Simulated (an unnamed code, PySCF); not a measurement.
Energy difference R1 → P1 + P2, each structure at its B3LYP-D3(BJ)/def2-TZVP stationary point, reached from a drawn start (curvature not checked).
R1, CuF2 (SMILES [F][Cu][F]) (charge 0, multiplicity 2):
```xyz
3

Cu     0.0000     0.0000    -0.0003
F      1.7335    -0.0036     0.0081
F     -1.7335     0.0036    -0.0078
```
P1: CuF (SMILES [F][Cu]), charge 0, multiplicity 1.
P2: F atom, charge 0, multiplicity 2.

```tsv
level	reaction energy (kcal/mol)	cost
HF/def2-SVP	85.53	-
HF/def2-TZVPP	91.18	-
HF/def2-QZVPP	93.74	-
PBE/def2-TZVPP	87.82	×1
revPBE/def2-TZVPP	81.90	×2
r2SCAN/def2-TZVPP	88.96	×2
B97M-V/def2-TZVPP	86.48	×1
B3LYP/def2-TZVPP	81.21	×0.3
BHLYP/def2-TZVPP	85.72	×0.4
M06-2X/def2-TZVPP	89.44	-
wB97X-V/def2-TZVPP	82.86	×0.8
wB97M-V/def2-TZVPP	82.45	×1
MP2/def2-SVP	65.41	-
MP2/def2-TZVPP	64.29	-
MP2/def2-QZVPP	67.58	-
CCSD/def2-SVP	78.36	-
CCSD/def2-TZVPP	82.63	-
CCSD/def2-QZVPP	86.62	-
CCSD(T)/def2-SVP	77.15	×0.2
CCSD(T)/def2-QZVPP	84.66	×5
```

P less R. No zero-point or thermal terms; singlets are restricted closed shells; open shells are unrestricted; no spin–orbit coupling. The spin states of the d-block species are the ones drawn and need not be the lowest.

Correlated levels freeze the cores.

The values were computed with the unnamed code (Gaussian orbitals); PySCF for M06-2X. All values are computed, each at the level named.

Costs are rough ratios of core time to PBE/def2-TZVPP (about 30 s over the structures, on one shared machine), too noisy to rank the functionals by cost; a dash marks a level with no comparable run of its own.

The unnamed code is an electronic-structure program.
